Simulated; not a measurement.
**Reading a saddle point**

A first-order saddle point of C₂H₁₅AlN₂Si₂, singlet, PBE0-D4/def2-TZVP, with one imaginary mode of 1423i cm⁻¹:

```
atom    x (Å)    y (Å)    z (Å)
 Al1  -0.3868   0.0479  -0.5720
  C2   1.4395   0.3996  -1.6726
  C3  -1.5107  -1.1795  -1.5817
  N4   0.0449  -0.2404   1.1774
 Si5  -0.2015   0.9539   2.3874
 Si6   0.6942  -1.7728   1.6155
  H7   0.4454   1.3927  -1.4137
  N8  -0.6780   1.9029  -0.8910
  H9   1.6292  -0.6548  -1.4152
 H10   2.2975   0.9464  -1.2741
 H11   1.4613   0.4377  -2.7641
 H12  -1.1073  -2.1965  -1.5816
 H13  -1.6164  -0.8748  -2.6276
 H14  -2.5170  -1.2349  -1.1541
 H15   0.3878   2.2673   1.9855
 H16  -1.6436   1.2086   2.6679
 H17   0.4466   0.5292   3.6602
 H18  -0.2114  -2.5663   2.4939
 H19   0.9156  -2.5533   0.3627
 H20   2.0010  -1.6509   2.3202
 H21  -1.3859   2.2288  -1.5344
 H22  -0.5045   2.6093  -0.1885
```

Basis: def2-TZVPP and def2-QZVPP; cores frozen in the correlated methods. Extrapolation: Hartree–Fock as exp(−7.88 √X), correlation as X^−2.97.

Question: Which contacts change along the imaginary mode, and what lies on either side? (Judge from chemistry; the calculation decides.)

Answer: By the calculation: The step is C₂H₁₂AlNSi₂ ([CH3][Al]([CH3])[N]([SiH3])[SiH3]) + NH₃ → CH₁₁AlN₂Si₂ ([CH3][Al]([NH2])[N]([SiH3])[SiH3]) + CH₄, with the molecules in contact on both sides. Shortening one way: Al1–N8, C2–H7; lengthening the same way: Al1–C2, H7–N8.
```csv
pair,one side (Å),saddle (Å),other side (Å)
Al1–N8,2.06,1.90,1.77
C2–H7,3.43,1.43,1.09
Al1–C2,1.97,2.16,3.34
H7–N8,1.01,1.34,3.03
```

Question: Which side is lower, and how far does the saddle lie above each? (An estimate is asked for; the value comes from the calculation.)

Answer: The calculation gives: The side with Al1–C2, H7–N8 short is lower by 1.58 kcal/mol; the saddle lies 35.03 kcal/mol above it and 33.45 kcal/mol above the other (CCSD(T) at an estimated basis limit (MP2 extrapolated from triple and quadruple zeta, plus CCSD(T) − MP2 in triple zeta); electronic energies).

The T1 diagnostic stays at or below 0.011.

The step is the kind of exchange with an N–H group that builds nitride films in atomic layer and chemical vapour deposition. Here a small cluster stands in for the surface site.

Labels in which every atom is bracketed show which atoms are joined, not bond orders.

For scale, one of the runs: CCSD(T)/def2-TZVPP, 460 basis functions, launched by `dft run in.yaml --threads 4 --pin off --events-out ev --progress --plain --max-ram 63488MiB --backend cuda --devices 0, --max-vram 37GiB`. The run took 34 s on 4 CPU threads of an AMD EPYC 7R13 and a share of one NVIDIA H100 (shared host), with 1.2 GiB of host memory at its peak.
